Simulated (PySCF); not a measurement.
Ga2(mu-Cl)2(Me)4 (C₄H₁₂Cl₂Ga₂), SMILES [Cl][Ga]([CH3])[CH3].[CH3][Ga]([CH3])[Cl] (of the two monomers; the molecule is their bridged dimer), neutral, multiplicity 1.

The structure is a stationary point at PBE0-D3(BJ)/def2-SVP. The isomer is the one that the SMILES or the coordinates give; other isomers of the formula were not compared.

Calculation: PBE0-D3(BJ)/def2-SVP in PySCF 2.14.0.

Frequencies are harmonic and unscaled.

A small imaginary wavenumber (i) marks a very flat motion, where grid noise or a shallow saddle decides the sign.

```tsv
mode	ν (cm⁻¹)	IR (km/mol)	moving atoms (share of kinetic energy)
1	12i	0.5	C 48 %, Cl 31 %, H 18 %
2	67	0.0	H 88 %, C 12 %
3	77	0.0	H 97 %
4	78	0.0	H 94 %
5	83	0.0	H 98 %
6	90	0.0	C 56 %, H 44 %
7	98	0.0	C 46 %, Ga 27 %, H 17 %, Cl 10 %
8	119	0.0	C 46 %, Ga 32 %, H 22 %
9	121	0.0	Ga 45 %, C 31 %, H 24 %
10	128	0.0	Cl 49 %, C 28 %, H 23 %
11	136	14.5	C 50 %, H 32 %, Ga 16 %
12	138	0.8	C 47 %, H 33 %, Ga 10 %, Cl 10 %
13	159	10.7	Cl 42 %, C 25 %, Ga 19 %, H 14 %
14	161	0.0	Ga 47 %, C 23 %, H 20 %, Cl 10 %
15	210	0.0	Cl 78 %, Ga 10 %
16	261	130.2	Cl 72 %, Ga 26 %
17	276	50.4	Cl 64 %, Ga 35 %
18	283	0.0	Cl 80 %, Ga 19 %
19	549	37.7	C 74 %, H 21 %
20	553	0.0	C 73 %, H 21 %
21	619	0.0	C 54 %, Ga 25 %, H 21 %
22	621	52.2	C 54 %, Ga 24 %, H 21 %
23	694	0.0	H 83 %, C 17 %
24	695	0.0	H 83 %, C 17 %
25	696	0.0	H 81 %, C 17 %
26	704	44.4	H 80 %, C 17 %
27	737	0.0	H 78 %, C 20 %
28	761	116.1	H 76 %, C 21 %
29	768	185.0	H 78 %, C 20 %
30	778	0.0	H 77 %, C 21 %
31	1219	0.0	H 79 %, C 21 %
32	1220	6.4	H 81 %, C 19 %
33	1223	40.3	H 79 %, C 21 %
34	1223	1.2	H 81 %, C 19 %
35	1420	0.0	H 95 %
36	1421	0.0	H 95 %
37	1423	0.0	H 95 %
38	1424	1.8	H 95 %
39	1424	3.6	H 96 %
40	1427	0.0	H 96 %
41	1428	0.0	H 96 %
42	1431	9.3	H 96 %
43	3062	10.2	H 97 %
44	3062	0.2	H 97 %
45	3062	3.2	H 97 %
46	3063	0.0	H 97 %
47	3169	0.0	H 91 %, C 9 %
48	3169	0.0	H 91 %, C 9 %
49	3169	11.4	H 91 %, C 9 %
50	3169	0.0	H 91 %, C 9 %
51	3181	0.5	H 91 %, C 9 %
52	3181	2.5	H 91 %, C 9 %
53	3181	7.6	H 91 %, C 9 %
54	3182	0.2	H 91 %, C 9 %
```
